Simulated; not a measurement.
Problem. Db2+, configuration [Rn] 5f14 6d2 7s1. Calculated with a radial shooting solver on a logarithmic mesh with Libxc functionals: Dirac Kohn-Sham, XLYP, spin-unpolarised, spherical densities, point nucleus; open shells are shared between the two j in proportion to 2j + 1.

Spin-orbit splittings of the eigenvalues, e(l+1/2) - e(l-1/2), with zeta = 2 splitting/(2l+1) and mean radii in bohr:

| shell | occ. | splitting (eV) | zeta (eV) | <r> j=l-1/2 | <r> j=l+1/2 |
|---|---|---|---|---|---|
| 2p | 6 | 7596 | 5064 | 0.03588 | 0.04810 |
| 3p | 6 | 1810 | 1207 | 0.1110 | 0.1328 |
| 3d | 10 | 331.9 | 132.8 | 0.1136 | 0.1197 |
| 4p | 6 | 502.0 | 334.7 | 0.2530 | 0.2937 |
| 4d | 10 | 85.88 | 34.35 | 0.2862 | 0.2974 |
| 4f | 14 | 24.52 | 7.007 | 0.2782 | 0.2835 |
| 5p | 6 | 135.8 | 90.54 | 0.5281 | 0.6119 |
| 5d | 10 | 19.70 | 7.881 | 0.6599 | 0.6872 |
| 5f | 14 | ? | ? | 0.8873 | 0.9134 |
| 6p | 6 | 22.91 | 15.27 | 1.217 | 1.478 |
| 6d | 2 | 1.478 | 0.5911 | 2.105 | 2.235 |

Estimate the 5f splitting.

Solution. 3.337 eV (zeta = 0.9533 eV).

Time and hardware: the run behind this took 0.32 s (wall time) on one thread (processor not recorded).
